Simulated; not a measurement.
Reaction (ligand exchange at the Si–C bond): `C=CC([SiH3])=S` + `BNC` → `BN(C)[SiH3]` + `C=CC=S`

Calculated with an electronic-structure code (gas phase, PBE0-D4/def2-TZVP geometries, no zero-point term in ΔE). CCSD(T)/CBS adds triple-zeta CCSD(T) − MP2 to the extrapolated MP2 energy (def2 sets, frozen cores). DFT in def2-TZVPP. B3LYP here is the variant with VWN-RPA as its local correlation; programs differ in this. One conformer a species, not always the lowest.

```csv
level,ΔE (kcal/mol),difference from CCSD(T)/CBS
PBE-D4,-10.1,2.5
r2SCAN-D4,-12.2,0.4
PBE0-D4,-11.3,1.3
B3LYP-D4,-12.3,0.3
ωB97X-V,-12.4,0.2
ωB97M-V,-12.3,0.3
B2PLYP,-12.9,-0.3
PBE,-10.3,2.3
r2SCAN,-12.3,0.3
PBE0,-11.5,1.1
B3LYP,-12.7,-0.1
HF/def2-TZVPP,-16.3,-3.7
MP2/def2-TZVPP,-13.0,-0.4
SCS-MP2/def2-TZVPP,-13.7,-1.1
CCSD/def2-TZVPP,-13.6,-1.0
CCSD(T)/def2-TZVPP,-12.9,-0.3
HF/def2-QZVPP,-16.6,-4.0
MP2/def2-QZVPP,-13.0,-0.4
SCS-MP2/def2-QZVPP,-13.6,-1.0
HF/CBS(def2),-16.6,-4.0
MP2/CBS(def2),-12.7,-0.1
CCSD/CBS(def2),-13.3,-0.7
CCSD(T)/CBS,-12.6,0
```

Largest T1 diagnostic among the species: 0.017.

In def2-TZVPP, CCSD(T) changes the Hartree–Fock value by +3.4 kcal/mol (the triples alone add +0.7 kcal/mol) and MP2 changes it by +3.2 kcal/mol. From PBE to PBE0 (25 % exact exchange), in def2-TZVPP and without D4, ΔE moves by −1.2 kcal/mol.

CCSD(T)/CBS has its own doubt, a few kJ/mol and more with outer-core shells, so smaller differences from it don't rank the levels.

Wall times of runs on species here (8 to 12 atoms): PBE-D4/def2-TZVPP single point (4 runs), 0.9 to 4.5 s each; r2SCAN-D4/def2-TZVPP single point (4 runs), 1.5 to 9 s each; PBE0-D4/def2-TZVP relaxation (4 runs), 4.7 to 52 s each; PBE0-D4/def2-TZVP vibrational analysis (3 runs), 28 s to 3.8 min each. They ran on 2 to 4 threads of Arm Neoverse V1 or Arm Neoverse V2 (where recorded). Some hosts were shared, and the program was a development build.
